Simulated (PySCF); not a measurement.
C4H2ClF3, SMILES C(C=C=CCl)(F)(F)F.

Coordinates come from a PBE0-D3(BJ)/def2-SVP optimisation.

Two levels are set side by side: TDA-PBE/def2-SVPD (PySCF) and TDA-M06-2X/def2-SVPD (PySCF). Vertical, same geometry. The lowest singlet is HOMO→LUMO 100 % with PBE and HOMO→LUMO 95 % with the other functional; states are paired by order. Differences are taken from unrounded values.

```json
[
 {"quantity": "lowest singlet excitation (eV)", "TDA-M06-2X": "4.80"},
 {"quantity": "lowest triplet excitation (TDA) (eV)", "TDA-M06-2X": "4.51"},
 {"quantity": "first bright state (f over 0.05) (eV)", "TDA-M06-2X": "7.10"},
 {"quantity": "its oscillator strength", "TDA-M06-2X": "0.09"}
]
```

**Question.** What does TDA-PBE give, and how far is it from TDA-M06-2X? (The exact figures need the calculation; the answer reports its results.)

**Answer.** 
| quantity | TDA-PBE | TDA-PBE minus TDA-M06-2X |
|---|---|---|
| lowest singlet excitation (eV) | 4.43 | -0.37 |
| lowest triplet excitation (TDA) (eV) | 4.01 | -0.50 |
| first bright state (f over 0.05) (eV) | 6.27 | -0.83 |
| its oscillator strength | 0.06 | -0.04 |

Functionals without exact exchange tend to place singlet excitations lower, as here. Differences between two approximate levels are no errors against the true value.

Rough cost on one machine, each run with all the roots and properties that it gave: TDA-M06-2X against TDA-PBE about 7 times.
